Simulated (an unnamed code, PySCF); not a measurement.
Gas-phase reaction (SMILES): CC(=O)O[Si](F)(F)F + N (NH3) -> N[Si](F)(F)F + CC(=O)O; ammonia cleaves one Si-O bond, a model of a ligand-exchange step.

Geometries: B3LYP-D3(BJ)/def2-TZVP minima from the unnamed code, one conformer each, not searched for the lowest. Valence correlation only, unless marked. No spin-orbit coupling. Non-relativistic. CBS marks a two-point X^-3 extrapolation of the correlation energy; Hartree-Fock from the larger set. [CCSD(T)-MP2]/basis is that difference in the basis named. Thermal terms are rigid-rotor harmonic-oscillator values from B3LYP-D3(BJ) frequencies (unnamed code or PySCF) at 298.15 K and 1 atm. 1 Eh = 627.5095 kcal/mol.

```tsv
species	E, RI-MP2/CBS(aug-cc-pV(T+d)Z,aug-cc-pV(Q+d)Z)+[CCSD(T)-MP2]/aug-cc-pV(T+d)Z (unnamed code) (Eh)	E, B3LYP-D3(BJ)/def2-TZVPD (unnamed code + dftd3) (Eh)	H - E (Eh)
CC(=O)O[Si](F)(F)F	-816.98806	-818.04823	0.07134
N (NH3)	-56.50756	-56.58902	0.03799
N[Si](F)(F)F	-644.61537	-645.43262	0.04235
CC(=O)O	-228.87321	-229.19823	0.06706
```

Question: Work out ΔE and ΔH at 298.15 K at the first level, then ΔH at the second.

Answer: 
1. ΔE = [(-644.61537) + (-228.87321)] - [(-816.98806) + (-56.50756)] = 0.00704 Eh = 4.4 kcal/mol at RI-MP2/CBS(aug-cc-pV(T+d)Z,aug-cc-pV(Q+d)Z)+[CCSD(T)-MP2]/aug-cc-pV(T+d)Z.
2. The terms H - E add up to 0.00008 Eh, so ΔH = (0.00704 + (0.00008))×627.5095 = 4.5 kcal/mol.
3. At B3LYP-D3(BJ)/def2-TZVPD the same steps give ΔE = 4.0 and ΔH = 4.1 kcal/mol, a shift of -0.4 from the first level.
4. These values are not checked against measurement here, since the tables used lack a sound gas-phase enthalpy of formation for at least one species.
